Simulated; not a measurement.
Problem. These are the eigenvalues of the occupied orbitals of an atom or ion with whole-number occupations (eV). Calculated with a radial shooting solver on a logarithmic mesh with Libxc functionals: scalar-relativistic Kohn-Sham, exchange-only LDA, spin-polarised, spherical densities, finite nucleus; Fermi nuclear charge, rms radius of each element as measured or else 0.836 A^(1/3) + 0.57 fm.

| orbital | eigenvalue |
|---|---|
| 1s up | -98490.09 |
| 1s down | -98490.01 |
| 2s up | -17949.59 |
| 2s down | -17949.55 |
| 2p up | -15236.10 |
| 2p down | -15236.06 |
| 3s up | -4412.759 |
| 3s down | -4412.709 |
| 3p up | -3645.133 |
| 3p down | -3645.081 |
| 3d up | -2906.452 |
| 3d down | -2906.405 |
| 4s up | -1062.052 |
| 4s down | -1061.976 |
| 4p up | -810.5489 |
| 4p down | -810.4655 |
| 4d up | -533.5627 |
| 4d down | -533.4707 |
| 4f up | -231.4442 |
| 4f down | -231.3455 |
| 5s up | -216.1342 |
| 5s down | -215.9148 |
| 5p up | -142.3967 |
| 5p down | -142.0977 |
| 5d up | -60.9340 |
| 5d down | -60.3170 |
| 6s up | -35.8527 |
| 6p up | -20.2160 |
| 6p down | -18.4749 |
| 5f up | -2.2997 |

Which element is it, and in what charge state? The configuration may be excited. Open shells, if any, are filled with parallel spins first.

Solution. Z = 86, radon, charge +1: Rn+ in [Xe] 4f14 5d10 6s1 6p5 5f1. The list shows which subshells hold electrons but not how many an open one holds; the 1s level, -3619.4 hartree, gives Z - s = 85.1 by -(Z - s)^2/2, which with screening and relativity narrows Z to a few neighbours, and the depths of the outer levels then fix element, charge and occupations together.

Timing: the run behind this took 0.42 s of wall time on one thread (processor not recorded).
